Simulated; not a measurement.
Reactions of `CC(C)(O)F`.

Isolated molecules relaxed with PBE0-D4/def2-TZVP; ΔE leaves out vibrations. CCSD(T)/CBS is the MP2 limit (def2-TZVPP, def2-QZVPP) plus CCSD(T) − MP2 in def2-TZVPP, frozen cores. This one scheme is used for every species. DFT in def2-TZVPP. Triplets are unrestricted, without spin–orbit coupling. For Ga, Se outer-core shells are correlated without core-valence functions, which leaves a few kJ/mol of doubt a bond. Scalar relativity is left out up to krypton. One conformer a species, not always the lowest.

```csv
reaction,CCSD(T)/CBS(def2) (kJ/mol)
`CC(C)(O)F` + H₂Se → `CC(O)(F)[SeH]` + CH₄,?
`CC(C)(O)F` + CH₄ → tert-butanol + H–F,?
`CC(C)(O)F` → `CC(O)CF`,54
`CC(C)(O)F` + `F[SiH3]` → `CC(O)(F)[SiH2]F` + CH₄,?
`CC(C)(O)F` + H₂S → `CC(O)(F)S` + CH₄,18
`CC(C)(O)F` → `[CH2]` (triplet) + `CC(O)F`,458
`CC(C)(O)F` + `[CH3][AlH][O][SiH3]` → `C[CH2][AlH][O][SiH3]` + `CC(O)F`,40
`CC(C)(O)F` + `[OH][Ga]([F])[F]` → `C[O][Ga]([F])[F]` + `CC(O)F`,85
`CC(C)(O)F` + `BN[SiH2]Cl` → `BN(C)[SiH2]Cl` + `CC(O)F`,54
`CC(C)(O)F` + H–F → `CC(C)(F)F` + H₂O,-2
```

Task: Fill in the missing values. (Estimate.)

Result: The calculation gave: `CC(C)(O)F` + H₂Se → `CC(O)(F)[SeH]` + CH₄: +17.6 kJ/mol; `CC(C)(O)F` + CH₄ → tert-butanol + H–F: +6.2 kJ/mol; `CC(C)(O)F` + `F[SiH3]` → `CC(O)(F)[SiH2]F` + CH₄: +2.1 kJ/mol.

Largest T1 diagnostic: 0.015, for `[OH][Ga]([F])[F]`.

Wall-clock times of runs on species here (2 to 15 atoms): PBE0-D4/def2-TZVPP single point (21 runs), 0.15 to 10 s each; CCSD(T)/def2-TZVPP single point (21 runs), 0.25 s to 17 min each. They ran on 2 to 4 threads of various AMD EPYC, Arm Neoverse and Intel Xeon processors (where recorded). Some hosts were shared, and the program was a development build.
